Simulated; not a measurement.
The input:
Input:
```yaml
crystal:
  periodic: [false, false, false]
  atoms:
    - {symbol: Si, position_ang: [-0.01521577, -0.00237586, 0.77983544]}
    - {symbol: Br, position_ang: [1.07276535, -1.63797801, -0.14008693]}
    - {symbol: Br, position_ang: [-1.06667904, 1.63892835, -0.17184725]}
basis:
  gaussian:
    orbitals: 6-31G*
hamiltonian:
  xc: b3lyp
total_charge: 1
magnetization: {spin_polarized: true, initial_magnetization: 1}
```

Question: Estimate the <S^2> that B3LYP/6-31G* returns for this input.

Answer: 0.755

Question: What total energy does B3LYP/6-31G* give?

Answer: -10873.953678 Ry

Question: What is the computed number of basis functions (B3LYP/6-31G*)?

Answer: 89
